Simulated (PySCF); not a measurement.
# Rn: excitation energy

Rn [Rn] (1S) → Rn [Xe] 4f14 5d10 6s2 6p5 7s1, s spin flipped, as a difference of total energies. Calculation: PySCF 2.14, in aug-cc-pVTZ-PP with ECP60MDF; scalar relativity through the core potential. Correlated levels: valence: 5s2 5p6 5d10 frozen. The calculations carry no spin-orbit coupling.

```
           method  excitation energy (eV)
              UHF                   7.642
              LDA                   7.963
              PBE                   7.835
             PBE0                   7.987
           r2SCAN                   8.003
          r2SCANh                   8.017
             BP86                   7.849
              M06                   7.568
            HSE06                   7.965
    MP2 (valence)                   7.984
SCS-MP2 (valence)                   7.984
```

Problem. How much does correlation contribute at MP2 (valence)?

Solution. 7.984 − (7.642) = 0.342 eV, measured against UHF.

The upper determinant mixes two multiplicities, so it lies between the two terms.

The promoted electron is Rydberg-like, and one or two diffuse shells describe it only roughly, which tends to raise the upper state.
